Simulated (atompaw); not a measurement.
**Pseudopotential generation for Br: PAW (atompaw), LDA (PW92), scalar-relativistic.**

The input file (atompaw 4.2.0.5):

```
Br 35
LDA-PW scalarrelativistic loggrid 1500 logderivrange -3 5 201
4 4 3 0 0 0
4 1 5
0 0 0
c
c
c
v
c
c
v
c
1
1.65 1.30 1.55 1.60
y
-1.1
n
y
0.85
n
custom rrkj vanderbiltortho gaussian
bessel
1.65
1.60
1.65
1.65
PWSCFOUT
UPFDX 0.0125d0 UPFXMIN -7.d0 UPFZMESH 35.d0
END
```

Command:

```bash
atompaw < Br.input > Br.log
```

Resulting log (summary file):

```
Completed calculations for Br (AE)

 Exchange-correlation type: LDA, Perdew-Wang correlation

 Radial integration grid is logarithmic
 r0 =   2.4221331E-04 h =   8.4774659E-03   n =      1500 rmax =   8.0000000E+01

 Scalar relativistic calculation

 AEatom converged in  35 iterations
   nz     =  35.00
   delta  =       1.108809354078E-15

 All Electron Orbital energies:
  n  l      occupancy      energy
  1  0      2.0000000E+00 -9.7723249E+02
  2  0      2.0000000E+00 -1.2719245E+02
  3  0      2.0000000E+00 -1.7433391E+01
  4  0      2.0000000E+00 -1.4934967E+00
  2  1      6.0000000E+00 -1.1229483E+02
  3  1      6.0000000E+00 -1.2730476E+01
  4  1      5.0000000E+00 -5.8817178E-01
  3  2      1.0000000E+01 -4.9242663E+00

 Total energy
   Total                    :    -5206.23116931474215

 ---
 Completed calculations for Br (SC)

 Exchange-correlation type: LDA, Perdew-Wang correlation

 Radial integration grid is logarithmic
 r0 =   2.4221331E-04 h =   8.4774659E-03   n =      1500 rmax =   8.0000000E+01

 Scalar relativistic calculation

 SCatom converged in   4 iterations
   nz     =  35.00
   delta  =       3.684453520403E-17

 Valence Electron Orbital energies:
  n  l      occupancy      energy
   4  0      2.0000000E+00 -1.4934967E+00
   4  1      5.0000000E+00 -5.8817178E-01

 Total energy
   Total                    :    -5206.23116930997367
   Valence                  :     -197.52783160675074

 PAW parameters:
       lmax =            1
         rc =    1.6614354507295137
        irc =         1043
   rc_shape =    1.3103232389171118
    rc_vloc =    1.5524774355637985
    rc_core =    1.6060328437860341
   Vloc: truncated form - Vps(r)=A.sin(qr)/r for r<rc
   Projector type: RRKJ pseudization + Vanderbilt ortho.
   Gaussian compensation charge shape with gausstol =   1.0000E-04

 Number of basis functions     4
 No.   n  nodes  l      Energy         Cp coeff         Occ
  1    4    3    0   -0.1493497E+01  0.9866066E+03  0.2000000E+01
  2  999    4    0   -0.1100000E+01  0.5456386E+03  0.0000000E+00
  3    4    2    1   -0.5881718E+00  0.1439445E+03  0.5000000E+01
  4  999    3    1    0.8500000E+00  0.3361008E+02  0.0000000E+00

 Eigenvalues of overlap operator (in the basis of projectors):
    1        2.32350709E-01
    2        5.19743506E-01
    3        3.63018450E+02
    4        6.22854768E+05

 Orbital leakage outside PAW augmentation regions
   orb  is_core?  %out_of_sphere
   1 0    T           0.00
   2 0    T           0.00
   3 0    T           0.02
   4 0    F          45.12
   2 1    T           0.00
   3 1    T           0.06
   4 1    F          66.03
   3 2    T           0.54

 Summary of PAW energies
   Total valence energy     :   -197.52787721169426
   Smooth energy            :     85.10168963391031
   One center               :   -282.62956684560459
   Smooth kinetic           :      9.59582733132192
   Vloc energy              :      8.73086809613463
   Smooth exch-corr         :     -7.41996932393639
   One-center xc            :   -170.06520480698174

  Detected negative values for pseudo core + nhat
    which may cause trouble
  Please try reducing rc_core and or adjusting compensation charge shape
```

The run took about 6.4 s on one core of a shared server CPU.
